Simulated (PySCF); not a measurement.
H3NSZn, singlet, geometry from GFN2-xTB (such geometries of metal compounds can be far from the true shape); PBE/6-31G, IEF-PCM(toluene) run with PySCF.

Input for PySCF:
```python
from pyscf import gto, scf, dft, solvent

mol = gto.M(
    atom='''
Zn   -0.143421    0.087045   -0.395407
N    -0.175423    1.671946   -1.341827
H    -1.085551    2.053410   -1.564527
H     0.355430    1.705488   -2.202255
S     0.392425   -0.992103    1.492027
H    -0.018098   -2.200234    1.149356
''',
    basis='6-31g',
    charge=0,
    spin=0,
    verbose=4,
)

mf = dft.RKS(mol)
mf.xc = 'pbe'
mf = mf.PCM()
mf.with_solvent.method = 'IEF-PCM'
mf.with_solvent.eps = 2.3741
mf.kernel()
```

**Question.** Write the output that PySCF gives for this input, abridged.

**Answer.** 
```
PySCF version 2.14.0

[INPUT] verbose = 4
[INPUT] num. atoms = 6
[INPUT] num. electrons = 56
[INPUT] charge = 0
[INPUT] spin (= nelec alpha-beta = 2S) = 0
[INPUT] symmetry False subgroup None
[INPUT] Mole.unit = angstrom
[INPUT] Symbol           X                Y                Z      unit          X                Y                Z       unit  Magmom
[...]
nuclear repulsion = 226.052990342382
number of shells = 29
number of NR pGTOs = 170
number of NR cGTOs = 55
basis = 6-31g
ecp = {}

******** <class 'pyscf.solvent._attach_solvent.PCMRKS'> ********
method = PCMRKS
initial guess = minao
damping factor = 0
level_shift factor = 0
DIIS = <class 'pyscf.scf.diis.CDIIS'>
diis_start_cycle = 1
diis_space = 8
diis_damp = 0
SCF conv_tol = 1e-09
SCF conv_tol_grad = None
SCF max_cycles = 50
direct_scf = True
direct_scf_tol = 1e-13
XC library pyscf.dft.libxc version 7.1.2
    S. Lehtola, C. Steigemann, M. J. T. Oliveira, and M. A. L. Marques,  SoftwareX 7, 1–5 (2018)
XC functionals = pbe
    J. P. Perdew, K. Burke, and M. Ernzerhof,  Phys. Rev. Lett. 77, 3865 (1996)
    J. P. Perdew, K. Burke, and M. Ernzerhof,  Phys. Rev. Lett. 78, 1396 (1997)
    J. P. Perdew, K. Burke, and M. Ernzerhof,  Phys. Rev. Lett. 77, 3865 (1996)
    J. P. Perdew, K. Burke, and M. Ernzerhof,  Phys. Rev. Lett. 78, 1396 (1997)
radial grids:
    Treutler-Ahlrichs [JCP 102, 346 (1995); DOI:10.1063/1.469408] (M4) radial grids

becke partition: Becke, JCP 88, 2547 (1988); DOI:10.1063/1.454033
pruning grids: <function nwchem_prune>
grids dens level: 3
symmetrized grids: False
atomic radii adjust function: <function treutler_atomic_radii_adjust>
small_rho_cutoff = 0
******** <class 'pyscf.solvent.pcm.PCM'> (In testing) ********

WARN: PCM is an experimental feature. It is still in testing.
Features and APIs may be changed in the future.

lebedev_order = 29 (302 grids per sphere)
eps = 2.3741
frozen = False
Set gradient conv threshold to 3.16228e-05
Initial guess from minao.
tot grids = 82848
PCM E_diel = -0.00229503260366298
Solvent Energy = -0.00229503260366298
init E= -2232.97590873048
[...]
PCM E_diel = -0.029204848291698
Solvent Energy = -0.029204848291698
cycle= 1 E= -2233.14986422871  delta_E= -0.174  |g|= 0.727  |ddm|= 2.28
[...]
PCM E_diel = -0.0456961435793616
Solvent Energy = -0.0456961435793616
cycle= 2 E= -2232.35590030919  delta_E= 0.794  |g|= 1.78  |ddm|= 2.25
[...]
PCM E_diel = -0.0127455441347781
Solvent Energy = -0.0127455441347781
cycle= 3 E= -2233.24302332647  delta_E= -0.887  |g|= 0.338  |ddm|= 1.79
[...]
PCM E_diel = -0.0149818827865481
Solvent Energy = -0.0149818827865481
cycle= 4 E= -2233.27710662966  delta_E= -0.0341  |g|= 0.082  |ddm|= 0.442
[...]
PCM E_diel = -0.0136500953102384
Solvent Energy = -0.0136500953102384
cycle= 5 E= -2233.27816229589  delta_E= -0.00106  |g|= 0.0347  |ddm|= 0.0924
[...]
PCM E_diel = -0.0131890713582419
Solvent Energy = -0.0131890713582419
cycle= 6 E= -2233.27842739601  delta_E= -0.000265  |g|= 0.0115  |ddm|= 0.0457
[...]
PCM E_diel = -0.0133997162635473
Solvent Energy = -0.0133997162635473
cycle= 7 E= -2233.27846493293  delta_E= -3.75e-05  |g|= 0.00126  |ddm|= 0.0131
[...]
PCM E_diel = -0.0133851135630438
Solvent Energy = -0.0133851135630438
cycle= 8 E= -2233.27846532565  delta_E= -3.93e-07  |g|= 0.000165  |ddm|= 0.0019
[...]
PCM E_diel = -0.0133888995170755
Solvent Energy = -0.0133888995170755
cycle= 9 E= -2233.27846533415  delta_E= -8.5e-09  |g|= 2.68e-05  |ddm|= 0.00032
[...]
PCM E_diel = -0.0133890109092044
Solvent Energy = -0.0133890109092044
cycle= 10 E= -2233.27846533441  delta_E= -2.6e-10  |g|= 1.35e-05  |ddm|= 5.96e-05
[...]
PCM E_diel = -0.0133892336921785
Solvent Energy = -0.0133892336921785
Extra cycle  E= -2233.27846533416  delta_E= 2.51e-10  |g|= 3.45e-05  |ddm|= 4.63e-05
converged SCF energy = -2233.27846533416
```
